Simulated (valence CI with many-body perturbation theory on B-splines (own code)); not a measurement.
## Forbidden lines of Ra47+

Method: valence CI with perturbative core correlation (CI+MBPT): five valence electrons over a frozen Dirac-Fock core [Kr], a basis of 7 s, 7 p, 8 d, 6 f, 4 g, 1 h functions for each j, with the one-electron correlation potential Σ1 (screened to all orders), the two-electron term Σ2, the three-electron term Σ3, Breit, model QED; selected single and double excitations, second order for the rest, scaled by the run's own slope (own B-spline code, finite nucleus).

The last digits are not significant, and no measured levels were compared; by estimate large intervals hold to a few tenths of a per cent, small ones and those within an open d or f shell to about a per cent. Excitations out of the core, of the other parity, are not computed and may begin above about 170 eV (a cautious bound); beyond it only levels of the ground parity were kept, without lifetimes.

Lines 1 to 50 of 120 in falling wavelength, among levels below 1374800 cm⁻¹, chosen from the decays that carry over 1 % of a level's rate. Wavelengths and rates use the calculated energies. Electric multipoles are in the length gauge, E1 and E2 with the static RPA response of the core. S is in atomic units (e²a₀⁴ for E2 and M2, e²a₀⁶ for E3), for M1 in squared Bohr magnetons. Weak lines are less certain than strong ones. Lines between different terms over intervals too small for the method are left out, as are lines whose strength nearly cancels. The highest levels of a list are the least certain.

Levels are named by their leading jj configuration (3d3/2^4 stands for four electrons in 3d with j = 3/2), which in mixed levels can hold well under half, so a name can repeat and another be missing. Letters in brackets count levels of one name in rising energy.

```
λ vac (nm)                        Upper                        Lower  Type   A (s⁻¹)  S (a.u.)
      1015     (4d3/2^3 4d5/2^2) J=11/2  (4d3/2^3 4d5/2^2) J=7/2 [a]    E2  2.91e-07  3.35e-04
     528.0      (4d3/2^3 4d5/2^2) J=9/2     (4d3/2^3 4d5/2^2) J=11/2    M1  5.03e+01  2.74e+00
     347.3      (4d3/2^3 4d5/2^2) J=9/2  (4d3/2^3 4d5/2^2) J=7/2 [a]    M1  2.05e+02  3.19e+00
     273.7  (4d3/2^3 4d5/2^2) J=5/2 [b]  (4d3/2^3 4d5/2^2) J=3/2 [a]    M1  3.17e+02  1.45e+00
     193.5      (4d3/2^3 4d5/2^2) J=1/2  (4d3/2^3 4d5/2^2) J=3/2 [a]    M1  2.63e+03  1.41e+00
     168.1  (4d3/2^3 4d5/2^2) J=7/2 [b]  (4d3/2^3 4d5/2^2) J=7/2 [a]    M1  3.78e+02  5.33e-01
     114.9  (4d3/2^3 4d5/2^2) J=3/2 [b]  (4d3/2^3 4d5/2^2) J=5/2 [b]    M1  1.08e+03  2.42e-01
     111.8  (4d3/2^3 4d5/2^2) J=5/2 [b]  (4d3/2^3 4d5/2^2) J=5/2 [a]    M1  4.53e+03  1.41e+00
     85.67  (4d3/2^2 4d5/2^3) J=3/2 [c]  (4d3/2^2 4d5/2^3) J=5/2 [c]    M1  6.00e+03  5.59e-01
     80.93  (4d3/2^3 4d5/2^2) J=3/2 [b]  (4d3/2^3 4d5/2^2) J=3/2 [a]    M1  3.21e+03  2.52e-01
     57.67  (4d3/2^2 4d5/2^3) J=5/2 [d]  (4d3/2^2 4d5/2^3) J=5/2 [b]    M1  1.02e+04  4.36e-01
     56.66  (4d3/2^3 4d5/2^2) J=3/2 [b]  (4d3/2^3 4d5/2^2) J=5/2 [a]    M1  2.41e+03  6.50e-02
     47.17  (4d3/2^2 4d5/2^3) J=5/2 [d]  (4d3/2^2 4d5/2^3) J=7/2 [a]    M1  1.01e+04  2.35e-01
     41.82  (4d3/2^2 4d5/2^3) J=1/2 [a]  (4d3/2^3 4d5/2^2) J=3/2 [b]    M1  8.54e+04  4.63e-01
     40.38  (4d3/2^2 4d5/2^3) J=3/2 [a]  (4d3/2^3 4d5/2^2) J=3/2 [b]    M1  3.87e+04  3.78e-01
     39.86  (4d3/2^2 4d5/2^3) J=5/2 [b]  (4d3/2^3 4d5/2^2) J=3/2 [b]    M1  4.64e+04  6.53e-01
     37.08       (4d3/2 4d5/2^4) J=11/2  (4d3/2^2 4d5/2^3) J=9/2 [c]    M1  1.57e+04  3.56e-01
     34.60  (4d3/2^2 4d5/2^3) J=5/2 [c]  (4d3/2^3 4d5/2^2) J=3/2 [b]    M1  2.44e+05  2.25e+00
     34.49  (4d3/2^2 4d5/2^3) J=3/2 [b]  (4d3/2^3 4d5/2^2) J=3/2 [b]    M1  5.06e+03  3.08e-02
     33.94  (4d3/2^2 4d5/2^3) J=9/2 [a]  (4d3/2^3 4d5/2^2) J=7/2 [b]    M1  9.23e+04  1.34e+00
     33.41  (4d3/2^2 4d5/2^3) J=7/2 [a]  (4d3/2^3 4d5/2^2) J=5/2 [b]    M1  1.68e+05  1.86e+00
     33.36  (4d3/2^2 4d5/2^3) J=5/2 [a]  (4d3/2^3 4d5/2^2) J=3/2 [a]    M1  4.45e+04  3.68e-01
     32.66    (4d3/2 4d5/2^4) J=3/2 [a]  (4d3/2^2 4d5/2^3) J=1/2 [b]    M1  4.23e+04  2.19e-01
     32.65  (4d3/2^2 4d5/2^3) J=5/2 [a]  (4d3/2^3 4d5/2^2) J=7/2 [a]    M1  1.21e+05  9.38e-01
     32.15  (4d3/2^2 4d5/2^3) J=1/2 [a]      (4d3/2^3 4d5/2^2) J=1/2    M1  3.61e+05  8.89e-01
     32.15  (4d3/2^3 4d5/2^2) J=5/2 [a]        (4d3/2^4 4d5/2) J=5/2    M1  9.46e+05  6.99e+00
     31.89  (4d3/2^2 4d5/2^3) J=7/2 [a]      (4d3/2^3 4d5/2^2) J=9/2    M1  2.41e+05  2.32e+00
     31.81  (4d3/2^2 4d5/2^3) J=1/2 [b]  (4d3/2^3 4d5/2^2) J=3/2 [b]    M1  2.93e+04  6.99e-02
     31.30  (4d3/2^2 4d5/2^3) J=3/2 [a]      (4d3/2^3 4d5/2^2) J=1/2    M1  9.03e+04  4.11e-01
     31.30     (4d3/2^2 4d5/2^3) J=11/2      (4d3/2^3 4d5/2^2) J=9/2    M1  1.05e+05  1.43e+00
     31.11  (4d3/2^2 4d5/2^3) J=5/2 [b]  (4d3/2^3 4d5/2^2) J=7/2 [b]    M1  1.06e+05  7.11e-01
     31.09    (4d3/2 4d5/2^4) J=7/2 [a]  (4d3/2^2 4d5/2^3) J=5/2 [c]    M1  1.75e+05  1.56e+00
     30.75    (4d3/2 4d5/2^4) J=5/2 [a]  (4d3/2^2 4d5/2^3) J=3/2 [a]    M1  2.08e+05  1.35e+00
     30.74  (4d3/2^2 4d5/2^3) J=9/2 [a]      (4d3/2^3 4d5/2^2) J=9/2    M1  9.10e+03  9.80e-02
     30.59        (4d3/2 4d5/2^4) J=9/2  (4d3/2^2 4d5/2^3) J=7/2 [c]    M1  1.39e+05  1.47e+00
     30.16    (4d3/2 4d5/2^4) J=3/2 [a]  (4d3/2^2 4d5/2^3) J=5/2 [c]    M1  1.95e+05  7.93e-01
     29.88  (4d3/2^2 4d5/2^3) J=3/2 [a]  (4d3/2^3 4d5/2^2) J=5/2 [b]    M1  3.12e+05  1.24e+00
     29.84    (4d3/2 4d5/2^4) J=7/2 [a]  (4d3/2^2 4d5/2^3) J=9/2 [b]    M1  1.59e+05  1.25e+00
     29.59  (4d3/2^2 4d5/2^3) J=5/2 [b]  (4d3/2^3 4d5/2^2) J=5/2 [b]    M1  3.62e+05  2.09e+00
     29.55     (4d3/2^2 4d5/2^3) J=11/2     (4d3/2^3 4d5/2^2) J=11/2    M1  6.18e+05  7.10e+00
     29.21  (4d3/2^2 4d5/2^3) J=7/2 [a]  (4d3/2^3 4d5/2^2) J=7/2 [a]    M1  3.88e+05  2.87e+00
     29.07    (4d3/2 4d5/2^4) J=5/2 [b]  (4d3/2^2 4d5/2^3) J=7/2 [c]    M1  9.86e+04  5.39e-01
     29.04  (4d3/2^2 4d5/2^3) J=9/2 [a]     (4d3/2^3 4d5/2^2) J=11/2    M1  2.41e+05  2.19e+00
     28.93       (4d3/2 4d5/2^4) J=11/2  (4d3/2^2 4d5/2^3) J=9/2 [b]    M1  1.42e+05  1.53e+00
     28.89  (4d3/2^2 4d5/2^3) J=9/2 [b]  (4d3/2^3 4d5/2^2) J=7/2 [b]    M1  1.07e+05  9.61e-01
     28.36  (4d3/2^2 4d5/2^3) J=5/2 [a]  (4d3/2^3 4d5/2^2) J=5/2 [a]    M1  1.71e+06  8.69e+00
     28.25  (4d3/2^2 4d5/2^3) J=7/2 [b]  (4d3/2^3 4d5/2^2) J=7/2 [b]    M1  1.23e+05  8.23e-01
     28.24  (4d3/2^2 4d5/2^3) J=9/2 [a]  (4d3/2^3 4d5/2^2) J=7/2 [a]    M1  3.78e+05  3.16e+00
     27.98  (4d3/2^3 4d5/2^2) J=7/2 [a]        (4d3/2^4 4d5/2) J=5/2    M1  4.41e+05  2.86e+00
     27.81  (4d3/2^2 4d5/2^3) J=5/2 [c]  (4d3/2^3 4d5/2^2) J=7/2 [b]    M1  3.72e+05  1.78e+00
```

Time and hardware: the run behind this took 7.8 min of wall time on one thread of Intel Xeon at 2.3 GHz. The host was shared with other jobs.
